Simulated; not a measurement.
Input (PBE0/def2-SVP):

Input:
```yaml
crystal:
  periodic: [false, false, false]
  atoms:
    - {symbol: C, position_ang: [-2.38256365, -0.00941317, 0.17512316]}
    - {symbol: C, position_ang: [-1.07179191, 0.39012302, 0.08427846]}
    - {symbol: C, position_ang: [-0.00505865, -0.48402376, -0.00637799]}
    - {symbol: Cl, position_ang: [1.62069297, 0.06296259, -0.11833539]}
    - {symbol: H, position_ang: [-3.18143663, 0.71408958, 0.24397574]}
    - {symbol: H, position_ang: [-2.65390982, -1.05719620, 0.18047044]}
    - {symbol: H, position_ang: [-0.84544331, 1.45115902, 0.08242589]}
    - {symbol: H, position_ang: [-0.11450544, -1.55853309, -0.01331228]}
basis:
  gaussian:
    orbitals: def2-SVP
hamiltonian:
  xc: {name: PBE0}
magnetization: {spin_polarized: true, initial_magnetization: 1}
```

Output:

```
Functional definition: PBE0
integrals: 0.03 GiB planned
804 factors; integrals over basis functions are off by at most 1.7e-3 eV
mean field: 0.40 GiB planned
mean field evaluation 1: about -15676.5710 eV, gradient 3.2e1 eV
mean field evaluation 2: about -15672.7649 eV, gradient 4.2e1 eV
mean field evaluation 4: about -15682.5730 eV, gradient 4.4e0 eV
mean field evaluation 8: about -15682.9005 eV, gradient 4.4e-1 eV
mean field evaluation 16: about -15682.9039 eV, gradient 4.1e-4 eV
mean field -15682.90389869 eV, -576.3360880229 hartree, gradient 2.9e-5 eV, S^2 0.787880; 0 other end points of the search recorded, 0 dependent functions left out
reference -15682.90392003 eV, -576.3360888072 hartree; 20, 19 occupied and 60, 61 virtual orbitals, 804 factors
Total energy: -15682.90392003 eV, -576.3360888072 hartree
```

It need not be the lowest isomer of its formula.
